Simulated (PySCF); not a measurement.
`C[n+]1ccc(/C=C/F)cc1`, [C$_{8}$H$_{9}$FN]+, charge +1

Molfile (atoms numbered from 1):
```
C8H9FN
     RDKit          3D

 19 19  0  0  0  0  0  0  0  0999 V2000
    3.1196    0.1268   -0.0793 C   0  0  0  0  0  0  0  0  0  0  0  0
    1.6722   -0.0546    0.0540 N   0  0  0  0  0  0  0  0  0  0  0  0
    0.9614    0.6768    0.9401 C   0  0  0  0  0  0  0  0  0  0  0  0
   -0.3995    0.5291    1.0664 C   0  0  0  0  0  0  0  0  0  0  0  0
   -1.0981   -0.4005    0.2651 C   0  0  0  0  0  0  0  0  0  0  0  0
   -2.5218   -0.6307    0.3249 C   0  0  0  0  0  0  0  0  0  0  0  0
   -3.3662    0.0069    1.1545 C   0  0  0  0  0  0  0  0  0  0  0  0
   -4.6402   -0.2582    1.1530 F   0  0  0  0  0  0  0  0  0  0  0  0
   -0.3184   -1.1432   -0.6488 C   0  0  0  0  0  0  0  0  0  0  0  0
    1.0400   -0.9539   -0.7320 C   0  0  0  0  0  0  0  0  0  0  0  0
    3.6230   -0.8437    0.0183 H   0  0  0  0  0  0  0  0  0  0  0  0
    3.3497    0.5674   -1.0592 H   0  0  0  0  0  0  0  0  0  0  0  0
    3.4753    0.7964    0.7110 H   0  0  0  0  0  0  0  0  0  0  0  0
    1.5249    1.3871    1.5470 H   0  0  0  0  0  0  0  0  0  0  0  0
   -0.9083    1.1516    1.8026 H   0  0  0  0  0  0  0  0  0  0  0  0
   -2.9491   -1.3773   -0.3494 H   0  0  0  0  0  0  0  0  0  0  0  0
   -3.0930    0.7755    1.8856 H   0  0  0  0  0  0  0  0  0  0  0  0
   -0.7849   -1.8816   -1.3029 H   0  0  0  0  0  0  0  0  0  0  0  0
    1.6656   -1.5150   -1.4288 H   0  0  0  0  0  0  0  0  0  0  0  0
  1  2  1  0
  2  3  2  0
  3  4  1  0
  4  5  2  0
  5  6  1  0
  6  7  2  0
  7  8  1  0
  5  9  1  0
  9 10  2  0
 10  2  1  0
  1 11  1  0
  1 12  1  0
  1 13  1  0
  3 14  1  0
  4 15  1  0
  6 16  1  0
  7 17  1  0
  9 18  1  0
 10 19  1  0
M  CHG  1   2   1
M  END
```

The calculation used PySCF 2.14.0, quadratic response CAM-B3LYP/aug-cc-pVDZ first hyperpolarisability, Taylor convention, gas phase. Geometry: PBE0-D3(BJ)/def2-SVP.

(1) Give the tensor of the static β(0;0,0) in the axes of these coordinates.

Answers

(1) In au, Taylor convention; rows are the first index (the induced dipole):
```
        xx     yy     zz     xy      xz     yz
x  -1131.5  +22.1   +4.0  -58.9  +167.6  +56.8
y    -58.9   +8.8  -24.3  +22.1   +56.8   -4.6
z   +167.6   -4.6   -5.8  +56.8    +4.0  -24.3
```
Norm of βᵢ = ⅓ Σⱼ (βᵢⱼⱼ + βⱼᵢⱼ + βⱼⱼᵢ): 1119.0 au, hyper-Rayleigh value 478.0 au.

Timing: the PySCF run behind this (19 atoms in its input) took 1.8 min of wall time on one thread of Arm Neoverse V2, with a peak memory of 1.4 GiB. The host was shared, so the time is rough.
